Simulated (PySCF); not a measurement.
Work out the structure from these simulated measurements.

Elements present: C, H, O, P and Si. Monoisotopic mass: 152.0243 u.

* Rotational structure: rotational constants A, B, C: 1.429, 0.925, 0.754 GHz [PBE0-D3(BJ)/def2-SVP]
* Valence photoelectron: vertical ionisation energy: 8.70 eV [ΔSCF PBE0/def2-SVPD]
* XPS: Si2p3/2 106.2, Si2p3/2 106.6, P2p3/2 135.9, C1s 290.2, C1s 290.6, C1s 292.1, O1s 537.5, Si1s 1845.9, Si1s 1846.4, P1s 2149.5 eV [ΔSCF SCAN, pcX-2 on the ionised atom, pcseg-1 elsewhere, spin-free X2C, 2p3/2 from a spin–orbit splitting computed afterwards within the 2p shell]
* 1H NMR: chemical shifts (computed TMS as zero) by class: 3.38 (1 H), 3.30 (3 H), 3.17 (1 H), 1.30 (3 H), 1.30 (2 H), 0.37 (3 H) ppm [GIAO HF/pcSseg-1]
* Polarisability: 128.6 au [PBE0/def2-SVPD]
* UV, first state: lowest singlet excitation: 5.92 eV (210 nm, f = 0.016) [TDDFT PBE0/def2-SVPD]
* 13C NMR: chemical shifts (computed TMS as zero) by class: 54.0 (1 C), 19.9 (1 C), 0.3 (1 C) ppm [GIAO HF/pcSseg-1]
* Dipole: 1.24 D [PBE0/def2-SVPD]

Gas-phase values; electronic properties from PySCF, density fitting. Levels stand in brackets. Isolated species at its PBE0-D3(BJ)/def2-SVP geometry (one conformer only). NMR values are class means; diastereotopic atoms form classes of their own.

Problem. Which formula fits the mass and the elements?

Solution. C3H13OPSi2 (calculated 152.0243). No other formula that holds each of these elements comes within 0.0003 u with a fitting electron parity and a possible valence count.

Problem. Propose a structure and show how it fits.

Solution. Numbering: `[CH3:1][CH2:2][O:3][Si@@:4]([CH3:5])([SiH3:6])[PH2:7]`. 3 carbons fall into 3 classes; from least to most shielded: sp3 carbon bound to oxygen [C2] (54.0 ppm), methyl carbon [C1] (19.9 ppm), Si-methyl carbon [C5] (0.3 ppm). Hydrogen classes from least to most shielded: 1 H on an sp3 carbon bound to oxygen, C2 (3.38 ppm), 3 H on an SiH3 silicon, Si6 (3.30 ppm), 1 H on an sp3 carbon bound to oxygen, C2 (3.17 ppm), 3 H on a methyl carbon, C1 (1.30 ppm, a mean of values up to 0.6 ppm apart in this geometry), 2 H on a three-coordinate phosphorus, P7 (1.30 ppm, a mean of values up to 0.7 ppm apart in this geometry), 3 H on an Si-methyl carbon, C5 (0.37 ppm, a mean of values up to 0.9 ppm apart in this geometry). The core levels belong to: Si2p3/2 106.2 eV, SiH3 silicon [Si6]; Si2p3/2 106.6 eV, oxygen-bound silicon [Si4]; P2p3/2 135.9 eV, three-coordinate phosphorus [P7]; C1s 290.2 eV, Si-methyl carbon [C5]; C1s 290.6 eV, methyl carbon [C1]; C1s 292.1 eV, sp3 carbon bound to oxygen [C2]; O1s 537.5 eV, silyl ether oxygen [O3]; Si1s 1845.9 eV, SiH3 silicon [Si6]; Si1s 1846.4 eV, oxygen-bound silicon [Si4]; P1s 2149.5 eV, three-coordinate phosphorus [P7]. The first electron is taken from the HOMO, whose largest Löwdin shares are 0.49 on the three-coordinate phosphorus, 0.15 on the oxygen-bound silicon, 0.11 on the SiH3 silicon and 0.07 on the silyl ether oxygen. The optimised geometry has point group C1 and is an asymmetric top. Structure: `CCO[Si@@](C)([SiH3])P`. Computed isomers that give other values at the same levels: `CC(C)[Si@@H](P)O[SiH3]` (13C chemical shifts (computed TMS as zero) by class: 16.2 (1 C), 15.5 (1 C), 11.4 (1 C) ppm); `CCC[Si@H](P)O[SiH3]` (13C chemical shifts (computed TMS as zero) by class: 19.3 (1 C), 16.5 (1 C), 15.8 (1 C) ppm); `CO[Si@@](C)(P)[SiH2]C` (13C chemical shifts (computed TMS as zero) by class: 48.1 (1 C), -0.7 (1 C), -10.0 (1 C) ppm). The assignments are read from this structure; whether some other isomer fits the data as well wasn't checked. The mirror image fits equally.

The values belong to the conformer `[CH3:1][CH2:2][O:3][Si@@:4]([CH3:5])([SiH3:6])[PH2:7]`: C1–C2–O3–Si4 172°, C2–O3–Si4–C5 58°, H–P7–Si4–O3 -84°, H–P7–Si4–O3 -178°.

Timing: 7 timed runs behind this (inputs of 20 atoms) took 14 s to 3.1 min of wall time each (median 41 s), on one thread of various AMD EPYC, Arm Neoverse and Intel Xeon processors. Of these: HF/pcSseg-1 NMR shielding (4 runs), 14 to 41 s each; PBE0-D3(BJ)/def2-SVP geometry optimisation, 2.4 min; TDDFT PBE0/def2-SVPD, 3.1 min. The times give a sense of scale, and aren't a controlled comparison. The hosts were shared with other jobs, which can slow a run.
